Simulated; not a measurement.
Reactions of C3H7FSi, SMILES `CC(C)[Si]F`.

Calculated with an electronic-structure code (gas phase, PBE0-D4/def2-TZVP geometries, no zero-point term in ΔE). CBS: MP2 limit from def2 TZ/QZ plus the TZ coupled-cluster correction, frozen cores. This one scheme is used for every species, atoms too. Open shells (•) are unrestricted, without spin–orbit coupling. Spin–orbit coupling would lower the free atoms: a little for C, F, Si. def2 core potentials past Kr. For Br, Cd outer-core shells are correlated without core-valence functions, so the limit isn't a true one: a few kJ/mol of doubt a bond, and 10 to 20 or more in all where bonds break to atoms. Scalar relativity is left out up to krypton. Each species was taken in one conformer, which may not be the lowest.

Q: Order these by ΔE at CCSD(T)/CBS, lowest first. (Best estimate.)
A. `CC(C)[Si]F` + HBr → `F[Si]Br` + propane
B. `CC(C)[Si]F` → `CC[Si]F` + `[CH2]` (triplet)
C. `CC(C)[Si]F` + `[NH2][Cd][OH]` → `CC(C)[O][Cd][NH2]` + `F[SiH]`
D. `CC(C)[Si]F` + `C=C(N)N` → `C=C(N)NC` + `CC[Si]F`
E. `CC(C)[Si]F` + NH₃ → `CC(C)[Si]N` + H–F
F. `CC(C)[Si]F` → 3 C• + F• + 7 H• + Si•
G. `CC(C)[Si]F` + `BO` → `BOC(C)C` + `F[SiH]`
H. `CC(C)[Si]F` + H₂ → `CC[Si]F` + CH₄

A: A (-158.3 kJ/mol), H (-71.1 kJ/mol), D (+31.4 kJ/mol), E (+49.7 kJ/mol), G (+61.3 kJ/mol), C (+70.4 kJ/mol), B (+432.0 kJ/mol), F (+4656.1 kJ/mol).

Largest T1 diagnostic: 0.016, for `[NH2][Cd][OH]`.

Wall-clock times of runs on species here: PBE0-D4/def2-TZVP vibrational analysis (17 runs), 0.15 s to 3.3 min each. They ran on 2 to 4 threads of various AMD EPYC, Arm Neoverse and Intel Xeon processors (where recorded), plus one NVIDIA H100 GPU for one of the runs. Some shared hosts and GPUs; development build.
